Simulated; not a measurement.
Consider the ligand exchange at the Si–N bond: `[SiH3]CN[SiH2]Cl` + `CO[SiH](F)S` → `CO[SiH](F)S[SiH2]Cl` + `NC[SiH3]`.

Isolated molecules relaxed with PBE0-D4/def2-TZVP; ΔE leaves out vibrations. CCSD(T)/CBS adds triple-zeta CCSD(T) − MP2 to the extrapolated MP2 energy (def2 sets, frozen cores). Functionals use def2-TZVPP. B3LYP here is the variant with VWN-RPA as its local correlation; programs differ in this. One conformer a species, not always the lowest.

```tsv
level	ΔE (kJ/mol)	difference from CCSD(T)/CBS
PBE-D4	-10.0	-6.8
r2SCAN-D4	-5.6	-2.4
B3LYP-D4	-0.8	2.4
ωB97M-V	-1.8	1.4
B2PLYP	2.2	5.4
r2SCAN	-5.1	-1.9
B3LYP	4.0	7.2
MP2/def2-TZVPP	-2.5	0.7
SCS-MP2/def2-TZVPP	1.3	4.5
CCSD/def2-TZVPP	3.1	6.3
CCSD(T)/def2-TZVPP	0.8	4.0
HF/def2-QZVPP	9.0	12.2
SCS-MP2/def2-QZVPP	-0.7	2.5
HF/CBS(def2)	9.0	12.2
MP2/CBS(def2)	-6.4	-3.2
CCSD/CBS(def2)	-0.9	2.3
CCSD(T)/CBS	-3.2	0
```

Largest T1 diagnostic among the species: 0.012.

In def2-TZVPP, CCSD(T) changes the Hartree–Fock value by −7.6 kJ/mol (the triples alone add −2.3 kJ/mol) and MP2 changes it by −10.8 kJ/mol. The D4 term adds −4.9 kJ/mol with B3LYP and −2.5 kJ/mol with PBE0; it sums over pairs of atoms, weighted by their polarisabilities, and B3LYP, whose exchange is more repulsive, gets the larger term.

CCSD(T)/CBS has its own doubt, a few kJ/mol and more with outer-core shells, so smaller differences from it don't rank the levels.

Wall times of runs on species here (10 to 13 atoms): PBE-D4/def2-TZVPP single point (4 runs), 2 to 7 s each on 2 to 4 threads, plus one NVIDIA H100 GPU for one of the runs; PBE0-D4/def2-TZVP vibrational analysis (2 runs), 81 s to 2.4 min each on 2 to 4 threads. They ran on various AMD EPYC, Arm Neoverse and Intel Xeon processors. The hosts and some GPUs were shared, and the program was a development build.
